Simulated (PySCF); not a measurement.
# Computed vibrations of [Ra(H2O)6]2+

[Ra(H2O)6]2+ (singlet). PySCF 2.14.0, RKS PBE, Ra CRENBL with ECP78, O def2-SVP, H def2-SVP; non-relativistic Hamiltonian with scalar-relativistic core potentials where named; density fitting; no spin-orbit coupling. Central differences of gradients.

```xyz
19

Ra    0.0000    0.0000    0.0000
O     0.0070   -0.0013    2.8274
H     0.7748   -0.0143    3.4343
H    -0.7578    0.0112    3.4381
O    -0.0070    0.0013   -2.8274
H     0.7578    0.0105   -3.4381
H    -0.7748   -0.0074   -3.4343
O     2.8265   -0.0070   -0.0070
H     3.4334   -0.7748    0.0107
H     3.4371    0.7578   -0.0277
O     0.0070    2.8270    0.0013
H     0.0026    3.4354    0.7678
H     0.0144    3.4360   -0.7648
O    -2.8265    0.0070    0.0070
H    -3.4333    0.7748    0.0284
H    -3.4372   -0.7577   -0.0113
O    -0.0070   -2.8270   -0.0013
H     0.0012   -3.4361    0.7647
H    -0.0182   -3.4353   -0.7678
```

Run from Python with OMP_NUM_THREADS=4. Where DIIS fails, smearing, a level shift and second-order steps follow.
It took 3.8 min on 4 threads of Arm Neoverse V1 (shared host).

(1) What are the harmonic wavenumbers and infrared intensities?

(2) Is this a minimum?

Answers

(1) Negative numbers are unstable modes, those under 60 cm⁻¹ near the noise; a finer grid moves soft modes by up to 10 cm⁻¹. The run didn't use the full symmetry, so degenerate modes split by noise.
| cm⁻¹ | km/mol |
| --- | --- |
| 11 | 1.5 |
| 12 | 1.5 |
| 12 | 1.5 |
| 30 | 4.3 |
| 30 | 4.3 |
| 30 | 4.2 |
| 48 | 0.0 |
| 48 | 0.0 |
| 48 | 0.0 |
| 71 | 0.0 |
| 81 | 0.0 |
| 156 | 0.0 |
| 158 | 0.0 |
| 163 | 0.0 |
| 206 | 0.0 |
| 206 | 0.0 |
| 208 | 1.6 |
| 209 | 1.6 |
| 209 | 1.6 |
| 222 | 0.0 |
| 236 | 0.0 |
| 364 | 0.0 |
| 365 | 0.0 |
| 366 | 0.1 |
| 379 | 22.1 |
| 379 | 17.3 |
| 381 | 15.5 |
| 429 | 684.4 |
| 430 | 686.3 |
| 431 | 679.1 |
| 441 | 0.4 |
| 441 | 0.2 |
| 442 | 0.3 |
| 1618 | 140.6 |
| 1619 | 140.6 |
| 1619 | 140.7 |
| 1619 | 0.0 |
| 1619 | 0.0 |
| 1621 | 0.0 |
| 3671 | 197.6 |
| 3671 | 0.0 |
| 3673 | 0.0 |
| 3673 | 197.6 |
| 3673 | 197.6 |
| 3676 | 0.0 |
| 3743 | 0.0 |
| 3743 | 272.1 |
| 3744 | 0.4 |
| 3745 | 271.3 |
| 3745 | 1.1 |
| 3745 | 272.7 |

(2) Yes, within the noise of the softest modes. Ideal gas at 298.15 K and 1 bar: S = 703.7 J/(mol K), Cp = 276.0 J/(mol K), H − H(0 K) = 59.4 kJ/mol (rigid rotor, harmonic modes, spin degeneracy alone; the modes under 60 cm⁻¹ make these uncertain).
